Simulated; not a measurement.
Species: Rf. Configuration: [Rn] 5f14 6d2 7s1 7p1 (not the ground configuration). All-electron calculation, Dirac Kohn-Sham, BLYP, spin-unpolarised, spherical densities, finite nucleus; open shells fill j = l - 1/2 first; Fermi nuclear charge, rms radius 5.95 fm (estimated from 0.836 A^(1/3) + 0.57 fm). Program: a radial shooting solver on a logarithmic mesh with Libxc functionals.

X-ray form factor f0, the Fourier transform of the density (f0(0) = 104):

| sin(theta)/lambda (1/angstrom) | f0 (electrons) |
|---|---|
| 0.05 | 102.376 |
| 0.1 | 98.593 |
| 0.15 | 94.050 |
| 0.2 | 89.270 |
| 0.25 | 84.431 |
| 0.3 | 79.671 |
| 0.4 | 70.853 |
| 0.5 | 63.349 |
| 0.6 | 57.153 |
| 0.8 | 47.760 |
| 1 | 41.011 |
| 1.25 | 34.716 |
| 1.5 | 29.714 |
| 2 | 21.918 |

The calculation behind this needed 0.31 s of wall time on one thread (processor not recorded).
